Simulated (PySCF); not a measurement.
C4H12MgN2 (SMILES C[N](C)[Mg][N](C)C), singlet, at a GFN2-xTB geometry (such geometries of metal compounds can be far from the true shape); CASSCF(4,3)/STO-3G (PySCF).

Here is a job for PySCF.
```python
from pyscf import gto, scf, mcscf
import numpy

mol = gto.M(
    atom='''
Mg   -1.173841   -0.197169   -0.304021
N    -0.599165    1.634458    0.002968
C     0.126822    2.227993   -1.088579
C     0.122502    1.808064    1.233863
H     0.243719    3.306916   -0.913416
H     1.142843    1.808476   -1.219686
H    -0.432082    2.086407   -2.017104
H     1.140679    1.372521    1.208852
H     0.237241    2.878683    1.452919
H    -0.435883    1.344095    2.051676
N     0.007801   -1.733788   -0.156129
C     0.273284   -2.160787    1.192205
C     1.239265   -1.579330   -0.881169
H     0.783596   -3.134359    1.179488
H     0.921838   -1.461674    1.754432
H    -0.670918   -2.271677    1.731430
H     1.934861   -0.855926   -0.412296
H     1.766007   -2.542200   -0.934084
H     1.022504   -1.245561   -1.899743
''',
    basis='sto-3g',
    charge=0,
    spin=0,
    verbose=4,
)

mf = scf.RHF(mol)
mf.kernel()
mc = mcscf.CASSCF(mf, 3, 4)
mc.kernel()
occ = numpy.linalg.eigvalsh(mc.fcisolver.make_rdm1(mc.ci, mc.ncas, mc.nelecas))[::-1]
ss = mc.fcisolver.spin_square(mc.ci, mc.ncas, mc.nelecas)[0]
print('natural occupations', occ.round(4), ' <S^2>', round(ss, 4))
```

Output, abridged:

```
PySCF version 2.14.0

[INPUT] verbose = 4
[INPUT] num. atoms = 19
[INPUT] num. electrons = 62
[INPUT] charge = 0
[INPUT] spin (= nelec alpha-beta = 2S) = 0
[INPUT] symmetry False subgroup None
[INPUT] Mole.unit = angstrom
[INPUT] Symbol           X                Y                Z      unit          X                Y                Z       unit  Magmom
[...]
nuclear repulsion = 356.760517661423
number of shells = 35
number of NR pGTOs = 153
number of NR cGTOs = 51
basis = sto-3g
ecp = {}

******** <class 'pyscf.scf.hf.RHF'> ********
method = RHF
initial guess = minao
damping factor = 0
level_shift factor = 0
DIIS = <class 'pyscf.scf.diis.CDIIS'>
diis_start_cycle = 1
diis_space = 8
diis_damp = 0
SCF conv_tol = 1e-09
SCF conv_tol_grad = None
SCF max_cycles = 50
direct_scf = True
direct_scf_tol = 1e-13
Set gradient conv threshold to 3.16228e-05
Initial guess from minao.
init E= -462.015363058348
[...]
cycle= 1 E= -461.102865855631  delta_E= 0.912  |g|= 0.581  |ddm|= 5.23
[...]
cycle= 2 E= -461.207726646773  delta_E= -0.105  |g|= 0.175  |ddm|= 0.972
[...]
cycle= 3 E= -461.218552876392  delta_E= -0.0108  |g|= 0.0365  |ddm|= 0.283
[...]
cycle= 4 E= -461.219377412945  delta_E= -0.000825  |g|= 0.00565  |ddm|= 0.0944
[...]
cycle= 5 E= -461.219410961186  delta_E= -3.35e-05  |g|= 0.00154  |ddm|= 0.0211
[...]
cycle= 6 E= -461.21941412507  delta_E= -3.16e-06  |g|= 0.000352  |ddm|= 0.00753
[...]
cycle= 7 E= -461.219414307746  delta_E= -1.83e-07  |g|= 7.18e-05  |ddm|= 0.0019
[...]
cycle= 8 E= -461.219414313411  delta_E= -5.67e-09  |g|= 1.32e-05  |ddm|= 0.00033
[...]
cycle= 9 E= -461.219414313534  delta_E= -1.23e-10  |g|= 2.56e-06  |ddm|= 4.48e-05
[...]
Extra cycle  E= -461.219414313538  delta_E= -3.64e-12  |g|= 1.03e-06  |ddm|= 5.97e-06
converged SCF energy = -461.219414313538

******** <class 'pyscf.mcscf.mc1step.CASSCF'> ********
CAS (2e+2e, 3o), ncore = 29, nvir = 19
max_cycle_macro = 50
max_cycle_micro = 4
conv_tol = 1e-07
conv_tol_grad = None
orbital rotation max_stepsize = 0.02
orbital rotation threshold for CI restart = 0.01
augmented hessian ah_max_cycle = 30
augmented hessian ah_conv_tol = 1e-12
augmented hessian ah_linear dependence = 1e-14
augmented hessian ah_level shift = 1e-08
augmented hessian ah_start_tol = 2.5
augmented hessian ah_start_cycle = 3
augmented hessian ah_grad_trust_region = 3
kf_trust_region = 3
kf_interval = 4
ci_response_space = 4
ci_grad_trust_region = 3
with_dep4 0
natorb = False
canonicalization = True
sorting_mo_energy = False
ao2mo_level = 2
internal_rotation = False
******** <class 'pyscf.fci.direct_spin1.FCISolver'> ********
max. cycles = 50
conv_tol = 1e-08
davidson only = False
linear dependence = 1e-12
level shift = 0.001
max iter space = 12
nroots = 1
pspace_size = 400
spin = None
CASCI E = -461.219504187804  S^2 = 0.0000000
Set conv_tol_grad to 0.000316228
macro iter   1 ( 17 JK    4 micro), CASSCF E = -461.220254157952  dE = -7.49970148e-04  S^2 = 0.0000000
               |grad[o]|=0.00052  |grad[c]|=0.0344  |ddm|=0.00404  |maxRot[o]|=0.185
macro iter   2 ( 21 JK    4 micro), CASSCF E = -461.223279149287  dE = -3.02499134e-03  S^2 = 0.0000000
               |grad[o]|=0.00344  |grad[c]|=0.067  |ddm|=0.0115  |maxRot[o]|= 0.23
macro iter   3 ( 21 JK    4 micro), CASSCF E = -461.224911790742  dE = -1.63264145e-03  S^2 = 0.0000000
               |grad[o]|=0.0147  |grad[c]|=0.0222  |ddm|=0.0102  |maxRot[o]|=0.139
macro iter   4 ( 21 JK    4 micro), CASSCF E = -461.227600490315  dE = -2.68869957e-03  S^2 = 0.0000000
               |grad[o]|=0.0121  |grad[c]|=0.0243  |ddm|=0.012  |maxRot[o]|=0.217
macro iter   5 ( 21 JK    4 micro), CASSCF E = -461.229418057411  dE = -1.81756710e-03  S^2 = 0.0000000
               |grad[o]|=0.0143  |grad[c]|=0.00221  |ddm|=0.00889  |maxRot[o]|=0.135
macro iter   6 ( 21 JK    4 micro), CASSCF E = -461.230158535965  dE = -7.40478555e-04  S^2 = 0.0000000
               |grad[o]|=0.0115  |grad[c]|=0.0108  |ddm|=0.00668  |maxRot[o]|=0.106
[...]
macro iter  15 (  7 JK    2 micro), CASSCF E = -461.230529888509  dE = -2.28149296e-05  S^2 = 0.0000000
               |grad[o]|=0.00116  |grad[c]|=0.004  |ddm|=0.00138  |maxRot[o]|=0.0699
macro iter  16 (  7 JK    2 micro), CASSCF E = -461.230552522410  dE = -2.26339009e-05  S^2 = 0.0000000
               |grad[o]|=0.00109  |grad[c]|=0.0055  |ddm|=0.00122  |maxRot[o]|=0.0699
macro iter  17 (  7 JK    2 micro), CASSCF E = -461.230574105871  dE = -2.15834605e-05  S^2 = 0.0000000
               |grad[o]|=0.00103  |grad[c]|=0.00628  |ddm|=0.00103  |maxRot[o]|=0.0699
macro iter  18 (  7 JK    2 micro), CASSCF E = -461.230593911840  dE = -1.98059696e-05  S^2 = 0.0000000
               |grad[o]|=0.00098  |grad[c]|=0.0062  |ddm|=0.000827  |maxRot[o]|=0.0699
macro iter  19 (  7 JK    2 micro), CASSCF E = -461.230611473493  dE = -1.75616527e-05  S^2 = 0.0000000
               |grad[o]|=0.000933  |grad[c]|=0.0053  |ddm|=0.000651  |maxRot[o]|=0.0699
macro iter  20 (  7 JK    2 micro), CASSCF E = -461.230626400733  dE = -1.49272403e-05  S^2 = 0.0000000
               |grad[o]|=0.000885  |grad[c]|=0.0036  |ddm|=0.000484  |maxRot[o]|=0.0699
macro iter  21 (  7 JK    2 micro), CASSCF E = -461.230638472670  dE = -1.20719367e-05  S^2 = 0.0000000
               |grad[o]|=0.000831  |grad[c]|=0.00131  |ddm|=0.000341  |maxRot[o]|=0.0699
macro iter  22 (  7 JK    2 micro), CASSCF E = -461.230647521029  dE = -9.04835895e-06  S^2 = 0.0000000
               |grad[o]|=0.000746  |grad[c]|=0.00127  |ddm|=0.000237  |maxRot[o]|=0.0699
macro iter  23 (  7 JK    2 micro), CASSCF E = -461.230653444035  dE = -5.92300626e-06  S^2 = 0.0000000
               |grad[o]|=0.000628  |grad[c]|=0.00371  |ddm|=0.000169  |maxRot[o]|=0.0699
macro iter  24 (  6 JK    2 micro), CASSCF E = -461.230655648002  dE = -2.20396691e-06  S^2 = 0.0000000
               |grad[o]|=0.000437  |grad[c]|=0.00278  |ddm|=9.47e-05  |maxRot[o]|= 0.05
macro iter  25 ( 15 JK    4 micro), CASSCF E = -461.230647101976  dE =  8.54602644e-06  S^2 = 0.0000000
               |grad[o]|=0.000234  |grad[c]|=0.0151  |ddm|=0.000259  |maxRot[o]|=0.111
macro iter  26 ( 21 JK    4 micro), CASSCF E = -461.230648485616  dE = -1.38363976e-06  S^2 = 0.0000000
               |grad[o]|=0.000481  |grad[c]|=0.00113  |ddm|=8.15e-05  |maxRot[o]|=0.0397
macro iter  27 (  7 JK    2 micro), CASSCF E = -461.230652253637  dE = -3.76802097e-06  S^2 = 0.0000000
               |grad[o]|=0.000405  |grad[c]|=0.00293  |ddm|=7.53e-05  |maxRot[o]|=0.0383
macro iter  28 (  7 JK    2 micro), CASSCF E = -461.230654860801  dE = -2.60716411e-06  S^2 = 0.0000000
               |grad[o]|=0.000203  |grad[c]|=0.00313  |ddm|=6.3e-05  |maxRot[o]|=0.0518
macro iter  29 (  7 JK    2 micro), CASSCF E = -461.230655906327  dE = -1.04552583e-06  S^2 = 0.0000000
               |grad[o]|=0.000172  |grad[c]|=0.00308  |ddm|=3.88e-05  |maxRot[o]|=0.0496
macro iter  30 ( 12 JK    3 micro), CASSCF E = -461.230652719098  dE =  3.18722834e-06  S^2 = 0.0000000
               |grad[o]|=0.000211  |grad[c]|=0.0141  |ddm|=0.000818  |maxRot[o]|=0.0785
macro iter  31 ( 16 JK    3 micro), CASSCF E = -461.230654729812  dE = -2.01071396e-06  S^2 = 0.0000000
               |grad[o]|=0.000165  |grad[c]|=0.00123  |ddm|=6.87e-05  |maxRot[o]|=0.0223
macro iter  32 (  6 JK    1 micro), CASSCF E = -461.230656120184  dE = -1.39037201e-06  S^2 = 0.0000000
               |grad[o]|=7.08e-05  |grad[c]|=0.0039  |ddm|=0.000215  |maxRot[o]|=0.0414
macro iter  33 (  3 JK    1 micro), CASSCF E = -461.230656121511  dE = -1.32723699e-09  S^2 = 0.0000000
               |grad[o]|=4.02e-05  |grad[c]|=1.5e-05  |ddm|=4.02e-06  |maxRot[o]|=0.000225
1-step CASSCF converged in  33 macro (379 JK  88 micro) steps
CASSCF canonicalization
Density matrix diagonal elements [1.99708476 1.98384174 0.01907351]
CASSCF energy = -461.230656121511
CASCI E = -461.230656121511  E(CI) = -10.0337091476657  S^2 = 0.0000000
natural occupations [1.9999 1.9821 0.018 ]  <S^2> 0.0
```
